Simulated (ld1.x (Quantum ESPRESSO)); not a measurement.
LDA (PZ) PAW dataset for vanadium, scalar-relativistic all-electron reference.

```
Element                 : vanadium (V)
Generator               : ld1.x (Quantum ESPRESSO) 7.5
Type                    : PAW
Functional              : LDA (PZ)
Relativity              : scalar-relativistic
Frozen core             : [Ar]
Valence charge          : 5
Reference configuration : 3d3 4s1 4p0 (charge +1)
Partial waves           : 4s (bound): rcut 2.60, rcutus 2.85 bohr; 4s channel at 0.1 Ry: rcut 2.60, rcutus 2.85 bohr; 4p (bound, empty): rcut 2.70, rcutus 3.75 bohr; 4p channel at -0.1 Ry: rcut 2.70, rcutus 3.75 bohr; 3d (bound): rcut 1.10, rcutus 1.40 bohr; 3d channel at -0.45 Ry: rcut 1.10, rcutus 1.40 bohr
Local potential         : all-electron potential smoothed inside 3.00 bohr (lloc = -2)
Core correction         : Bessel-smoothed model core, default radius (core density twice the valence density)
Augmentation charge     : PSQ, inside the norm-conserving radii
```

(1) Estimate the cutoffs (Ry, on a coarse ladder) from which the occupation-weighted sum of valence levels, in a spherical-Bessel basis at the reference potential, stays within 10 and 1 mRy of its value at 400 Ry.

(2) Does the potential have ghost states?

(3) Is the overlap operator S = 1 + Σ q|β⟩⟨β| positive definite (Bessel basis up to 400 Ry)?

(4) Which valence shell sets the plane-wave cutoff?

(5) Tests: 3d3 4s2 4p0; 3d3 4s0 4p0; 3d2 4s0 4p0; 3d2 4s2 4p0; 3d4 4s0 4p0; 3d3 4s0 4p1; 3d2 4s2 4p1. Which has the largest error in its energy relative to the reference configuration, and how large is it?

## Answers

(1) 50 Ry and 80 Ry.

(2) No extra level below or beside the all-electron valence levels (s, p, d, f tested).

(3) Yes: its lowest eigenvalue is 0.43 (s channel).

(4) 3d: its level needs 55 Ry to come within 1 mRy, against 6 Ry for 4s.

(5) 3d2 4s0 4p0, with -561 meV (all-electron minus pseudo) on +43.70 eV.

The run behind this took 2.3 s of wall time on one thread (processor not recorded).
